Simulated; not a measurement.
The gradient vanishes at this geometry of [SiH2F]−.

```xyz
4

Si     0.0587     0.1018     0.0000
H      1.5302    -0.0445     0.0000
H     -0.8037     1.3030     0.0000
F     -0.7854    -1.3603     0.0000
```
Charge -1, spin multiplicity 1.

Question: A frequency calculation with PBE/def2-TZVPD, restricted as run follows. What does it show?

Answer: First-order saddle, 1091i cm⁻¹. Harmonic wavenumbers (cm⁻¹): 1091i, 581, 698, 833, 2216, 2254. The lowest imaginary mode moves mainly H2, H3. Stepping along it and relaxing lowers the energy by 182.3 kJ/mol: the bonds are kept, in a shape that is pyramidal, angles summing to 286° (that point against this one: H–Si 1.57 against 1.48 Å; the H–Si–H angle smaller by 40°), and the point group is then Cs (minimum).
